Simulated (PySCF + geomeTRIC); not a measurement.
Species: [Y(OCH3)3] (charge 0, multiplicity 1).

### Question
Give a relaxed geometry from TPSS-D3(BJ)/def2-SVP in PySCF + geomeTRIC.

### Answer
This is not unique; one that fits is the end point of this relaxation, one of several conformers.
Cartesian coordinates (Å) in one orientation:
```xyz
16

Y      0.234    -0.689     0.195
O     -0.590    -1.526    -1.475
C     -1.175    -2.106    -2.602
H     -1.069    -3.212    -2.590
H     -0.704    -1.741    -3.539
H     -2.261    -1.879    -2.664
O     -0.974    -0.044     1.711
C     -1.823     0.380     2.734
H     -2.846    -0.039     2.619
H     -1.919     1.487     2.747
H     -1.446     0.072     3.732
O      2.265    -0.563     0.377
C      3.654    -0.495     0.486
H      4.016    -1.013     1.400
H      4.005     0.557     0.546
H      4.159    -0.964    -0.385
```
